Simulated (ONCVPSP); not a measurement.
# Logarithmic derivatives: Fm, ONCV

fermium (Fm), optimised norm-conserving Vanderbilt (ONCV), made with ONCVPSP 4.0.1 (PBE, scalar-relativistic). Core [Xe] 4f14, reference 5d10 5f11 6s2 6p6 (charge +3). Waves: 6s: rc 1.90 bohr, ncon 4, nbas 8, qcut 5.7 1/bohr, 2 projectors, debl 2.5 Ha; 6p: rc 2.30 bohr, ncon 4, nbas 8, qcut 6.4 1/bohr, 2 projectors, debl 3.9 Ha; 5d: rc 1.00 bohr, ncon 5, nbas 10, qcut 13.3 1/bohr, 2 projectors, debl 1.9 Ha; 5f: rc 1.05 bohr, ncon 4, nbas 9, qcut 12 1/bohr, 2 projectors, debl 3.7 Ha. Local part: polynomial inside 0.75 bohr (lpopt 5, dvloc0 0 Ha). Core correction: Teter function fitted to the true core (icmod 2), fcfact 0.55.

In the s channel the program set the typed energies aside and used -3.291, 0.050 Ha. In the p channel the program set the typed energies aside and used -1.950, 0.050 Ha. In the d channel the program set the typed energies aside and used -6.151, 0.250 Ha.

The phase is arctan(r·R′/R) of the radial function R(r), unwrapped; energies in Ha, scanned from -8 to 5 Ha. A pole is an energy at which the radial function vanishes at the test radius. The pseudo phase is shifted by a multiple of π to meet the all-electron one at the reference energy, and phase errors are pseudo minus all-electron; the curves can meet again beyond the range given. Levels narrower than the energy grid can be missing from the lists of poles.

| channel | radius (bohr) | reference energy (Ha) | poles, all-electron | poles, pseudo | unbroken range about the reference energy with phases within 0.05 rad | phase error 1 Ha above the reference energy (rad) |
| --- | --- | --- | --- | --- | --- | --- |
| s | 1.93 | -3.29 | -2.88, 4.83 | -2.88, 1.72 | below 1.6 | -0.000 |
| p | 2.33 | -1.95 | -1.63, 3.38 | -1.63, 3.24 | below 4.2 | -0.000 |
| d | 1.02 | -6.15 | -3.48 | -3.48 | the whole range | +0.000 |
| f | 1.07 | -1.28 | 2.44 | 2.44 | the whole range | -0.000 |

Note: ghosts flagged at negative energy: s at -822.0 eV, p at -467.4 eV; GHOST(+) flagged for s at 47.5 eV. A true bound ghost makes a file unfit for plane-wave use.

Phases in the p channel:

| E (Ha) | all-electron | pseudo |
| --- | --- | --- |
| -7.96 | 1.435 | 1.435 |
| -7.60 | 1.430 | 1.430 |
| -7.24 | 1.425 | 1.425 |
| -6.88 | 1.419 | 1.419 |
| -6.52 | 1.413 | 1.413 |
| -6.16 | 1.406 | 1.406 |
| -5.80 | 1.397 | 1.397 |
| -5.44 | 1.387 | 1.387 |
| -5.08 | 1.376 | 1.376 |
| -4.72 | 1.361 | 1.361 |
| -4.36 | 1.343 | 1.343 |
| -4.00 | 1.319 | 1.319 |
| -3.64 | 1.286 | 1.286 |
| -3.28 | 1.234 | 1.234 |
| -2.92 | 1.135 | 1.134 |
| -2.56 | 0.853 | 0.852 |
| -2.20 | -0.588 | -0.588 |
| -1.84 | -1.435 | -1.435 |
| -1.48 | -1.632 | -1.632 |
| -1.12 | -1.744 | -1.744 |
| -0.76 | -1.851 | -1.851 |
| -0.40 | -2.005 | -2.005 |
| -0.04 | -2.317 | -2.317 |
| 0.32 | -3.096 | -3.096 |
| 0.68 | -3.954 | -3.955 |
| 1.04 | -4.305 | -4.306 |
| 1.40 | -4.459 | -4.461 |
| 1.76 | -4.544 | -4.547 |
| 2.12 | -4.600 | -4.603 |
| 2.48 | -4.640 | -4.645 |
| 2.84 | -4.672 | -4.678 |
| 3.20 | -4.699 | -4.709 |
| 3.56 | -4.724 | -4.739 |
| 3.92 | -4.749 | -4.774 |
| 4.28 | -4.774 | -4.825 |
| 4.64 | -4.803 | -4.933 |
| 5.00 | -4.840 | -5.657 |

Timing: the ONCVPSP run behind this took 9.2 s of wall time on one thread (processor not recorded).
